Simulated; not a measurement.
Input (PBE0/def2-SVP):

Input:
```yaml
crystal:
  periodic: [false, false, false]
  atoms:
    - {symbol: C, position_ang: [2.53958586, -0.15530217, -0.00402140]}
    - {symbol: C, position_ang: [1.23564468, -0.58956396, -0.21485079]}
    - {symbol: C, position_ang: [0.04394341, 0.12132755, -0.25763907]}
    - {symbol: C, position_ang: [0.06670004, 1.61330760, -0.12858270]}
    - {symbol: C, position_ang: [-1.27678525, -0.55565852, -0.41537526]}
    - {symbol: C, position_ang: [-2.16641315, -0.59885392, 0.84782084]}
    - {symbol: H, position_ang: [3.37127886, -0.84632942, -0.07127278]}
    - {symbol: H, position_ang: [2.77430958, 0.87785691, 0.22603921]}
    - {symbol: H, position_ang: [1.12617557, -1.66697834, -0.38035431]}
    - {symbol: H, position_ang: [-0.87124083, 2.06196026, -0.48611689]}
    - {symbol: H, position_ang: [0.88982220, 2.04942576, -0.71909753]}
    - {symbol: H, position_ang: [0.21879963, 1.99125850, 0.90089572]}
    - {symbol: H, position_ang: [-1.89016529, -0.07730280, -1.20730235]}
    - {symbol: H, position_ang: [-1.11420646, -1.59051643, -0.74484935]}
    - {symbol: H, position_ang: [-2.35844197, 0.41299606, 1.21686169]}
    - {symbol: H, position_ang: [-1.66188793, -1.14897173, 1.64714782]}
    - {symbol: H, position_ang: [-3.14049674, -1.07493837, 0.65393922]}
basis:
  gaussian:
    orbitals: def2-SVP
hamiltonian:
  xc: {name: PBE0}
total_charge: -1
```

Output:

```
WARN dft: RAYON_NUM_THREADS=12 ignored (pool sized by the plan → 12); use --threads N
Functional definition: PBE0
integrals: 0.08 GiB planned
1586 factors; their error is unknown
0.19 GiB of the device are held for the grids
0.76 GiB of device memory are held for the factors and their scratch space
mean field: 0.56 GiB planned
mean field evaluation 1: about -6380.6040 eV, gradient 5.1e1 eV
mean field evaluation 2: about -6374.7783 eV, gradient 6.5e1 eV
mean field evaluation 4: about -6387.6694 eV, gradient 5.0e0 eV
mean field evaluation 8: about -6387.7284 eV, gradient 1.2e-1 eV
mean field evaluation 16: about -6387.7033 eV, gradient 2.8e-4 eV
mean field -6387.70326646 eV, -234.7437653016 hartree, gradient 5.7e-5 eV, S^2 0.000000; 0 other end points of the search recorded, 0 dependent functions left out
reference -6387.70329392 eV, -234.7437663109 hartree; 24, 24 occupied and 115, 115 virtual orbitals, 1586 factors
Total energy: -6387.70329392 eV, -234.7437663109 hartree
```
